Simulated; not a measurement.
Numerical settings for neutral radium, [Rn] 7s2. All-electron calculation, Dirac Kohn-Sham, PBEsol, spin-unpolarised, spherical densities, finite nucleus; Fermi nuclear charge, rms radius 5.7211 fm. Program: a radial shooting solver on a logarithmic mesh with Libxc functionals. The defaults (mesh step 0.008 in ln r, mesh end at 40 bohr or more with all orbitals vanishing there, Anderson mixing 0.5 over 9 steps, residual threshold near 1e-9 with the energy settled to 1e-9 hartree or 1e-11 of itself, here a cap of 98 iterations) give E = -25032.379 hartree and 7s1/2 at -3.304 eV in 14 iterations. Run on one thread of a shared host, so times are rough (Arm Neoverse N1): 0.23 s of CPU time, 0.23 s wall, 14 iterations on 2440 mesh points. Changes against that run (0 stands for a change within the tolerance of the run):

setting                    iterations  converged  E (mhartree)  e(7s1/2) (meV)  CPU (s)
mesh step in ln r 0.08              3         no      diverged               -     0.03
mesh step in ln r 0.2               4         no      diverged               -     0.01
mesh step in ln r 0.012            14        yes             0               0     0.16
mesh end (bohr) 12                 14        yes        +0.923           +53.6     0.22
mesh end (bohr) 20                 14        yes             0         +0.0619     0.22
residual threshold 0.1              9        yes             0         +0.0951     0.18
residual threshold 1e-13           23        yes             0               0     0.31
mixing 1.5                         15        yes             0               0     0.24
linear mixing, mixing 0.5          30        yes             0               0     0.38
linear mixing, mixing 1            98         no     +1.26e+06       +3.31e+03      5.1
mixing history 3                   18        yes             0               0     0.27
iteration cap 3                     3         no         +14.3            -406     0.07

No run marked as converged misses the energy by more than 1 mhartree. A mesh that ends early acts as a hard wall.
